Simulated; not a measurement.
Species: C2H5NO, SMILES `CC(=N)O` (charge 0, multiplicity 1).

**Question.** Give a relaxed geometry from B3LYP-D3(BJ)/def2-TZVP.

**Answer.** Several could match; the one computed here: the end point of this relaxation (other conformers can exist; outside a Z-matrix the atoms follow the SMILES, hydrogens last).
Cartesian coordinates (Å) in one orientation:
```xyz
9

C     -1.185    -0.039     0.035
C      0.303     0.095    -0.020
N      0.880     1.208    -0.184
O      0.902    -1.125     0.128
H     -1.645     0.937    -0.084
H     -1.529    -0.711    -0.754
H     -1.485    -0.476     0.989
H      1.897     1.133    -0.200
H      1.862    -1.021     0.090
```
